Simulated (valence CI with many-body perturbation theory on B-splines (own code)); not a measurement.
**Energy levels of Hs26+**

Level of theory: valence CI with perturbative core correlation (CI+MBPT): four valence electrons over a frozen Dirac-Fock core [Xe] 4f14 5d10, radial functions for each j: 7 s, 7 p, 7 d, 7 f, 4 g, 2 h, with the one-electron correlation potential Σ1, the two-electron term Σ2, the three-electron term Σ3, Breit, model QED; selected CI, second order for the rest, scaled by the run's own slope (own B-spline code, finite nucleus).

The last digits are not significant, and no measured levels were compared; by estimate large intervals hold to a few tenths of a per cent, small ones and those within an open d or f shell to about a per cent. The start configuration was taken from a lighter ion of the sequence.

Levels 91 to 135 of 193, with energies above the lowest level, (5f5/2^3 6s) J=4. "Leading %" is the weight of the configuration and term that name the level; weights of strongly mixed levels are sums over their largest components and can fall short. In the jj column 3d3/2^4 stands for four electrons in 3d with j = 3/2. Lifetimes count E1, E2, E3, M1 and M2 decay at the calculated energies, and are blank where another channel may lead or the interval is too uncertain; long ones can be off by a factor of two.

```
No.  Configuration  Term   J  E (cm⁻¹)  Leading %      g  Second component  Lifetime                Leading jj
 91          5f³6s   ³D°   1    143950         27  1.139    24 % 5f³6s ¹P°   9.42 μs   5f5/2 5f7/2^2 6s (96 %)
 92          5f³6s   ³I°   7    144300         84  1.120     8 % 5f³6s ¹K°   22.9 μs   5f5/2 5f7/2^2 6s (98 %)
 93         5f²6s²    ¹D   2    144660         36  1.223    34 % 5f²6s² ³P   16.8 μs       5f7/2^2 6s^2 (74 %)
 94          5f³6s   ³D°   3    145570         44  1.127    21 % 5f³6s ³G°   4.94 μs   5f5/2^2 5f7/2 6s (63 %)
 95            5f⁴    ³P   1    145640         62  1.022       22 % 5f⁴ ⁵F   6.61 μs    5f5/2^2 5f7/2^2 (96 %)
 96          5f³6s   ³L°   9    146720        100  1.109                      577 μs  5f5/2 5f7/2^2 6s (100 %)
 97          5f³6s   ³D°   2    146890         35  1.186    34 % 5f³6s ⁵D°   5.43 μs   5f5/2 5f7/2^2 6s (96 %)
 98            5f⁴    ³M   9    150050         71  1.037       29 % 5f⁴ ³L    354 μs   5f5/2^2 5f7/2^2 (100 %)
 99          5f³6s   ³G°   5    150120         38  1.030    30 % 5f³6s ³I°   12.9 μs   5f5/2 5f7/2^2 6s (96 %)
100            5f⁴    ¹D   2    150410         21  1.215       18 % 5f⁴ ⁵S   9.36 μs    5f5/2^2 5f7/2^2 (60 %)
101            5f⁴    ³L   8    151080         63  1.013       32 % 5f⁴ ¹L   49.2 μs    5f5/2^2 5f7/2^2 (96 %)
102            5f⁴    ³F   4    151230         47  1.196       14 % 5f⁴ ⁵F   26.4 μs    5f5/2^2 5f7/2^2 (92 %)
103          5f³6s   ¹I°   6    152130         63  1.013    21 % 5f³6s ³I°   31.6 μs   5f5/2 5f7/2^2 6s (93 %)
104            5f⁴    ³P   0    152830         90               9 % 5f⁴ ⁵D   20.5 μs    5f5/2^2 5f7/2^2 (98 %)
105            5f⁴    ³H   5    153230         48  1.054       16 % 5f⁴ ³I   8.70 μs    5f5/2^2 5f7/2^2 (85 %)
106          5f³6s   ³F°   3    154690         42  1.135    18 % 5f³6s ⁵D°   11.1 μs   5f5/2 5f7/2^2 6s (92 %)
107            5f⁴    ³F   2    154760         39  0.801       23 % 5f⁴ ⁵G   2.03 μs    5f5/2^2 5f7/2^2 (90 %)
108          5f³6s   ¹L°   8    154930         48  1.021    42 % 5f³6s ³L°    189 μs   5f5/2 5f7/2^2 6s (90 %)
109          5f³6s   ³D°   1    155050         75  0.750    12 % 5f³6s ³P°   2.56 μs   5f5/2 5f7/2^2 6s (91 %)
110            5f⁴    ³I   6    155670         54  1.041       28 % 5f⁴ ³H   14.7 μs    5f5/2^2 5f7/2^2 (94 %)
111          5f³6s   ³F°   2    158440         43  0.879    41 % 5f³6s ³D°   3.00 μs   5f5/2 5f7/2^2 6s (92 %)
112            5f⁴    ³I   7    160460         44  1.054       31 % 5f⁴ ¹K   24.0 μs    5f5/2^2 5f7/2^2 (93 %)
113            5f⁴    ³F   3    160490         38  1.112       36 % 5f⁴ ³D   6.75 μs    5f5/2^2 5f7/2^2 (76 %)
114            5f⁴    ³H   6    163140         37  1.063       30 % 5f⁴ ¹I   18.1 μs    5f5/2^2 5f7/2^2 (78 %)
115            5f⁴    ³H   4    163350         28  1.004       24 % 5f⁴ ³G   8.10 μs    5f5/2^2 5f7/2^2 (61 %)
116          5f³6s   ³G°   4    164220         46  1.149    35 % 5f³6s ³F°   5.62 μs   5f5/2 5f7/2^2 6s (60 %)
117          5f³6s   ³G°   5    165580         76  1.186     8 % 5f³6s ¹H°   7.35 μs   5f5/2 5f7/2^2 6s (63 %)
118            5f⁴    ³M  10    167280         55  1.052       45 % 5f⁴ ¹N   3.49 ms    5f5/2^2 5f7/2^2 (93 %)
119            5f⁴    ³H   4    167940         39  1.101       25 % 5f⁴ ³F   2.87 μs    5f5/2^2 5f7/2^2 (95 %)
120          5f³6s   ³K°   8    169190         50  1.106    28 % 5f³6s ¹L°   92.5 μs         5f7/2^3 6s (72 %)
121            5f⁴    ³K   6    170150         38  1.085       37 % 5f⁴ ⁵G   3.04 μs    5f5/2^2 5f7/2^2 (85 %)
122          5f³6s   ³G°   3    170400         42  1.009    24 % 5f³6s ³D°   3.21 μs   5f5/2 5f7/2^2 6s (78 %)
123          5f³6s   ³F°   4    172860         48  1.139    36 % 5f³6s ³G°   4.22 μs   5f5/2 5f7/2^2 6s (82 %)
124            5f⁴    ³I   5    173420         44  1.022       19 % 5f⁴ ¹H   1.95 μs    5f5/2^2 5f7/2^2 (56 %)
125            5f⁴    ³H   5    173870         55  1.076       21 % 5f⁴ ³G   7.29 μs    5f5/2^2 5f7/2^2 (90 %)
126            5f⁴    ³G   3    175440         39  1.002       30 % 5f⁴ ³F   2.06 μs    5f5/2^2 5f7/2^2 (84 %)
127            5f⁴    ³G   4    176080         54  1.030       19 % 5f⁴ ³H   2.61 μs    5f5/2^2 5f7/2^2 (83 %)
128            5f⁴    ³K   7    177560         57  1.045       28 % 5f⁴ ⁵I   16.0 μs      5f5/2 5f7/2^3 (87 %)
129            5f⁴    ³F   2    177790         33  1.068       29 % 5f⁴ ⁵D   1.97 μs    5f5/2^2 5f7/2^2 (79 %)
130            5f⁴    ⁵D   3    178230         30  1.129       29 % 5f⁴ ³F   3.49 μs    5f5/2^2 5f7/2^2 (74 %)
131          5f³6s   ¹G°   4    178240         56  1.087    25 % 5f³6s ³F°   4.61 μs   5f5/2 5f7/2^2 6s (68 %)
132          5f³6s   ³I°   7    179700         36  1.045    33 % 5f³6s ¹K°   26.4 μs         5f7/2^3 6s (93 %)
133            5f⁴    ⁵D   0    181100         39              23 % 5f⁴ ¹S   14.8 μs    5f5/2^2 5f7/2^2 (73 %)
134            5f⁴    ³K   8    181380         32  1.066       31 % 5f⁴ ¹L   10.7 μs    5f5/2^2 5f7/2^2 (62 %)
135          5f³6s   ³G°   5    181580         53  1.155    18 % 5f³6s ¹H°   9.34 μs         5f7/2^3 6s (64 %)
```

Where two levels of one J and parity lie close, their mixing, g and order are uncertain.

The calculation behind this took 4.9 min on one thread of Intel Xeon at 2.3 GHz. The host was shared with other jobs, which can slow a run.
